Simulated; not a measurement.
Species: neutral tennessine. Configuration: [Rn] 5f14 6d10 7s2 7p5 (a chosen configuration; the ground configuration is not known).

Method: scalar-relativistic Kohn-Sham, exchange-only PBE, spin-polarised, spherical densities, finite nucleus; open shells are filled with parallel spins first (spin-orbit coupling, left out, can overturn this in heavy ions); Fermi nuclear charge, rms radius 6.13 fm (estimated from 0.836 A^(1/3) + 0.57 fm); computed with a radial shooting solver on a logarithmic mesh with Libxc functionals.

Energy parts (eV):
| part | energy |
|---|---|
| total | -1438964.01 |
| kinetic | 1989022.65 |
| electron-nucleus | -3910319.80 |
| Hartree | 502352.33 |
| exchange | -20019.19 |

Orbitals (lengths in bohr, moments of r in powers of bohr):
orbital  occ.  eigenvalue (eV)      <r^2>      <r^4>
1s up       1        -217277.6  0.0001193  4.632e-08
1s down     1        -217277.6  0.0001193  4.632e-08
2s up       1        -45273.73   0.001723  5.446e-06
2s down     1        -45273.73   0.001723  5.446e-06
2p up       3        -32821.54   0.001900  7.365e-06
2p down     3        -32821.53   0.001900  7.365e-06
3s up       1        -12276.80    0.01134  0.0001966
3s down     1        -12276.79    0.01134  0.0001966
3p up       3        -8976.580    0.01422  0.0003175
3p down     3        -8976.574    0.01422  0.0003175
3d up       5        -7160.949    0.01228  0.0002612
3d down     5        -7160.944    0.01228  0.0002612
4s up       1        -3596.954    0.05058   0.003646
4s down     1        -3596.946    0.05058   0.003646
4p up       3        -2531.584    0.06629   0.006333
4p down     3        -2531.576    0.06629   0.006333
4d up       5        -1842.499    0.07173   0.007744
4d down     5        -1842.491    0.07173   0.007744
4f up       7        -1227.410    0.06408   0.006836
4f down     7        -1227.402    0.06408   0.006836
5s up       1        -983.8416     0.1918    0.05083
5s down     1        -983.8261     0.1918    0.05083
5p up       3        -624.9608     0.2641    0.09755
5p down     3        -624.9467     0.2641    0.09754
5d up       5        -369.3663     0.3346     0.1621
5d down     5        -369.3484     0.3346     0.1621
6s up       1        -204.9576     0.7507     0.7791
6s down     1        -204.9168     0.7507     0.7791
5f up       7        -138.9323     0.4509     0.3248
5f down     7        -138.9079     0.4508     0.3248
6p up       3        -101.9779      1.172      1.946
6p down     3        -101.9411      1.171      1.942
6d up       5         -30.1786      2.077      6.730
6d down     5         -30.0431      2.062      6.603
7s up       1         -23.8136      3.941      22.86
7s down     1         -23.3730      3.902      22.42
7p up       3          -5.6365      9.613      155.1
7p down     2          -4.9820      9.919      169.8

The highest occupied level is 7p down at -4.982 eV. The density falls to 0.001 e/bohr^3 at r = 4.92 bohr.

The calculation behind this took 0.39 s (wall time) on one thread (processor not recorded).
